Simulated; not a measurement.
Basis sets compared for Cu(IMe)F (C5H8CuFN2). Charge 0, multiplicity 1. Geometry PBE-D4/def2-SVP. The program on 4 threads of Intel Xeon Platinum 8259CL on a shared host; times are rough, and most runs start from earlier orbitals.

```xyz
17

Cu    0.8361   -1.1798   -1.8792
C     0.1824   -0.2584   -0.4141
N    -0.5906   -0.7413    0.6143
C    -1.0251   -2.1247    0.7016
C    -0.8856    0.2505    1.5379
C    -0.2847    1.3975    1.0858
N     0.3571    1.0676   -0.0987
C     1.1245    1.9868   -0.9209
H    -0.6075   -2.6141    1.6045
H    -2.1314   -2.1889    0.7296
H    -0.6507   -2.6456   -0.2011
H    -1.4911    0.0664    2.4308
H    -0.2655    2.4071    1.5079
H     1.4940    1.4171   -1.7956
H     0.4903    2.8257   -1.2718
H     1.9889    2.3928   -0.3578
F     1.4590   -2.0587   -3.2733
```

The 6-31G sets use Cartesian d functions.

Binding counts from free atoms (Cu doublet, C triplet, N quartet, H doublet, F doublet) in the same basis, without a counterpoise term.

```
                          level  functions  energy (Eh)  HOMO (eV)  LUMO (eV)  binding per atom (eV)  wall time
                      HF/STO-3G         66   -2017.3346      -1.76       5.11                      –      2.9 s
                       HF/6-31G        117   -2040.8433      -8.59       2.84                   2.83      2.7 s
                PBE-D4/def2-SVP        183   -2044.0134      -4.30      -1.03                   4.51      4.5 s
               PBE-D4/def2-TZVP        341   -2044.7264      -4.83      -1.34                   4.44        9 s
              BLYP-D4/def2-TZVP        341   -2045.4327      -4.75      -1.23                   4.30        9 s
               PBE0-D4/def2-SVP        183   -2044.0322      -5.72      -0.15                   4.37      7.5 s
PBE0-D4/def2-TZVP (with forces)        341   -2044.7299      -6.11      -0.44                   4.30       28 s
```

Estimate the rows for PBE-D4/def2-TZVPD, BLYP-D4/def2-TZVPD, PBE0-D4/def2-TZVPD.


| level | functions | energy (Eh) | HOMO (eV) | LUMO (eV) | binding per atom (eV) | wall time |
| --- | --- | --- | --- | --- | --- | --- |
| PBE-D4/def2-TZVPD | 419 | -2044.7312 | -4.88 | -1.47 | 4.44 | 15 s |
| BLYP-D4/def2-TZVPD | 419 | -2045.4377 | -4.80 | -1.36 | 4.31 | 14 s |
| PBE0-D4/def2-TZVPD | 419 | -2044.7338 | -6.14 | -0.61 | 4.30 | 31 s |
